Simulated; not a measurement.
Lr4+, 99 electrons, occupied as [Rn] 5f13. Method: scalar-relativistic Kohn-Sham, AM05, spin-polarised, spherical densities, point nucleus; open shells are filled with parallel spins first (spin-orbit coupling, left out, can overturn this in heavy ions); computed with a radial shooting solver on a logarithmic mesh with Libxc functionals.

Local quantities along the radius. ELF = 1/(1 + alpha^2) is the electron localisation function; alpha = (tau - tau_W)/tau_unif compares the Pauli kinetic energy density with that of the uniform gas (summed over spins). tau is taken from the large components.

r (bohr)    ELF    alpha
0.001007  1.000  0.01879
0.001343  0.999  0.02328
0.001792  0.999  0.03011
0.002409  0.998  0.04152
0.003213  0.996  0.06094
0.004285  0.991  0.09765
0.005715  0.971   0.1737
0.007684  0.890   0.3509
0.01025   0.653   0.7295
0.01367   0.380    1.278
0.01838   0.366    1.316
0.02451   0.592   0.8295
0.03269   0.747   0.5816
0.0436    0.652   0.7299
0.05862   0.371    1.303
0.07819   0.472    1.058
0.1043    0.697   0.6595
0.1402    0.489    1.023
0.187     0.371    1.303
0.2494    0.691   0.6690
0.3327    0.565   0.8767
0.4473    0.307    1.501
0.5965    0.627   0.7706
0.7956    0.543   0.9178
1.07      0.469    1.063
1.427     0.537   0.9293
1.903     0.396    1.234
2.538     0.090    3.187
3.412     0.003    18.61
4.551     0.000    269.8

On this mesh the ELF has minima near r = 0.016, 0.068, 0.16, 0.45, 1.1 bohr, which separate the shells, and maxima near 0.033 (0.75), 0.10 (0.70), 0.29 (0.70), 0.60 (0.63), 1.4 (0.54).

Timing: the run behind this took 0.43 s of wall time on one thread (processor not recorded).
